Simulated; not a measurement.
## Molecular dynamics of Ti$_{18}$SiH$_{3}$

The input (input.yaml):

```yaml
crystal:
  lattice:
    - [5.9, 0.0, 0.0]
    - [4.425, 7.664325, 0.0]
    - [0.0, 0.0, 19.6846]
  atoms:
    - { symbol: Ti, position: [0.0, 0.0, 0.0508011] }
    - { symbol: Ti, position: [0.5, 0.0, 0.0508011] }
    - { symbol: Ti, position: [0.0, 0.3333333, 0.0508011] }
    - { symbol: Ti, position: [0.5, 0.3333333, 0.0508011] }
    - { symbol: Ti, position: [0.0, 0.6666667, 0.0508011] }
    - { symbol: Ti, position: [0.5, 0.6666667, 0.0508011] }
    - { symbol: Ti, position: [-0.1666667, 0.2222222, 0.1697926] }
    - { symbol: Ti, position: [0.3333333, 0.2222222, 0.1697926] }
    - { symbol: Ti, position: [-0.1666667, 0.5555556, 0.1697926] }
    - { symbol: Ti, position: [0.3333333, 0.5555556, 0.1697926] }
    - { symbol: Ti, position: [-0.1666667, 0.8888889, 0.1697926] }
    - { symbol: Ti, position: [0.3333333, 0.8888889, 0.1697926] }
    - { symbol: Ti, position: [0.0, 0.0, 0.2887841] }
    - { symbol: Ti, position: [0.5, 0.0, 0.2887841] }
    - { symbol: Ti, position: [0.0, 0.3333333, 0.2887841] }
    - { symbol: Ti, position: [0.5, 0.3333333, 0.2887841] }
    - { symbol: Ti, position: [0.0, 0.6666667, 0.2887841] }
    - { symbol: Ti, position: [0.5, 0.6666667, 0.2887841] }
    - { symbol: Si, position: [0.0280368, 0.0063803, 0.5303487] }
    - { symbol: H, position: [0.3163403, -0.0735932, 0.5416265] }
    - { symbol: H, position: [-0.1403058, 0.1985783, 0.5416265] }
    - { symbol: H, position: [-0.0919243, -0.105844, 0.5416265] }
basis:
  ecutwfc: 420.0
kpoints:
  mp_grid: { grid: [3, 2, 1] }
hamiltonian:
  xc: pbe
  pseudopotentials: { kind: paw, paw: { folder: soft_1 } }
scf:
  occupations: { method: fermi_dirac, width: 0.15 }
  lower_state_search: "off"
md:
  timestep: 0.75
  n_steps: 180
  ensemble: nve
  initial_velocities: zero
  seed: 945866
  initial_site_velocities:
    - { site: 18, velocity: [0.0, 0.0, -0.055691] }
    - { site: 19, velocity: [0.0, 0.0, -0.055691] }
    - { site: 20, velocity: [0.0, 0.0, -0.055691] }
    - { site: 21, velocity: [0.0, 0.0, -0.055691] }
  constraints: [{ sites: [0, 1, 2, 3, 4, 5] }]
```

Command:

```bash
$ dft run input.yaml --threads 4 --pin off --max-ram 10240MiB --backend cpu --events-out ev --progress --plain --runs-dir out
```

It starts from an unrelaxed structure (largest force component 0.97 eV/Å).

Output, in part (step lines):

```
md step     0: t =     0.00 fs  T =  2417.6 K  F+E_penalty+E_count = -45665.45515184 eV  E_kin = 4.999940 eV  conserved = -45660.45521185 eV  (15 SCF iters)
md step     1: t =     0.75 fs  T =  2427.9 K  F+E_penalty+E_count = -45665.47643775 eV  E_kin = 5.021217 eV  conserved = -45660.45522084 eV  (8 SCF iters)
md step     2: t =     1.50 fs  T =  2439.4 K  F+E_penalty+E_count = -45665.50024060 eV  E_kin = 5.044998 eV  conserved = -45660.45524273 eV  (8 SCF iters)
md step     3: t =     2.25 fs  T =  2451.9 K  F+E_penalty+E_count = -45665.52622619 eV  E_kin = 5.070954 eV  conserved = -45660.45527239 eV  (8 SCF iters)
md step     4: t =     3.00 fs  T =  2465.3 K  F+E_penalty+E_count = -45665.55393836 eV  E_kin = 5.098640 eV  conserved = -45660.45529811 eV  (8 SCF iters)
md step     5: t =     3.75 fs  T =  2479.3 K  F+E_penalty+E_count = -45665.58298477 eV  E_kin = 5.127676 eV  conserved = -45660.45530873 eV  (4 SCF iters)
md step     6: t =     4.50 fs  T =  2494.0 K  F+E_penalty+E_count = -45665.61320573 eV  E_kin = 5.157908 eV  conserved = -45660.45529819 eV  (4 SCF iters)
md step     7: t =     5.25 fs  T =  2509.2 K  F+E_penalty+E_count = -45665.64476346 eV  E_kin = 5.189495 eV  conserved = -45660.45526823 eV  (3 SCF iters)
[... lines left out ...]
md step   180: t =   135.00 fs  T =  1044.1 K  F+E_penalty+E_count = -45662.61485793 eV  E_kin = 2.159463 eV  conserved = -45660.45539502 eV  (8 SCF iters)
```

The steps, from the saved trajectory:

```tsv
time (fs)	T (K)	potential energy less start (eV)	conserved less start (meV/atom)
0	2418	0.000	0.00
4.5	2494	-0.158	0.00
9	2603	-0.383	0.00
13.5	2740	-0.667	-0.01
18	2881	-0.959	-0.01
22.5	3012	-1.229	-0.01
27	3156	-1.527	-0.01
31.5	3302	-1.829	-0.03
36	3323	-1.875	-0.08
40.5	3003	-1.214	-0.12
45	2258	0.329	-0.06
49.5	1573	1.749	0.11
54	1845	1.184	0.06
58.5	2795	-0.784	-0.15
63	3372	-1.977	-0.18
67.5	3305	-1.839	-0.10
72	2991	-1.184	0.03
76.5	2718	-0.625	-0.19
81	2436	-0.039	-0.05
85.5	2519	-0.214	-0.15
90	2283	0.279	0.05
94.5	2252	0.344	0.01
99	2244	0.355	-0.19
103.5	1822	1.233	0.04
108	1633	1.621	-0.10
112.5	1349	2.211	-0.01
117	1142	2.638	0.01
121.5	1120	2.682	-0.05
126	1062	2.803	0.01
130.5	1112	2.699	-0.07
135	1044	2.840	-0.01
```

The run went to its last step. The conserved energy stayed within 0.2 meV per atom of its start (net change -0.0083 meV per atom), so the integration is sound. A run of 0.14 ps of so small a system gives no equilibrium averages. Limits of this set-up: coarse k mesh, thin slab, slab without dipole correction, odd electron count without spin, a typed lattice constant that wasn't relaxed here.

Mean squared displacements from the first frame to the last: Ti 0.31 Å², Si 11.31 Å², H 20.92 Å².

Last frame:

```xyz
22
Lattice="5.9000 0.0000 0.0000 4.4250 7.6643 0.0000 0.0000 0.0000 19.6846" Properties=species:S:1:pos:R:3
Ti 0.000 0.000 1.000
Ti 2.950 0.000 1.000
Ti 1.475 2.555 1.000
Ti 4.425 2.555 1.000
Ti 2.950 5.109 1.000
Ti 5.900 5.109 1.000
Ti 0.084 2.252 2.857
Ti 2.992 1.663 3.267
Ti 1.556 4.085 3.239
Ti 4.385 4.428 3.232
Ti 2.483 6.398 2.504
Ti 6.114 6.612 2.854
Ti -0.254 -0.025 3.958
Ti 2.659 0.040 5.326
Ti 1.408 2.416 5.572
Ti 4.436 2.495 5.477
Ti 2.938 4.891 5.475
Ti 5.905 5.188 5.441
Si 1.570 0.644 7.430
H 1.351 1.906 8.369
H -0.079 1.109 5.239
H -2.276 1.279 6.684
```

Time of the run: 53 min on 4 threads of Arm Neoverse V1 (shared host), peak memory 2.5 GiB.
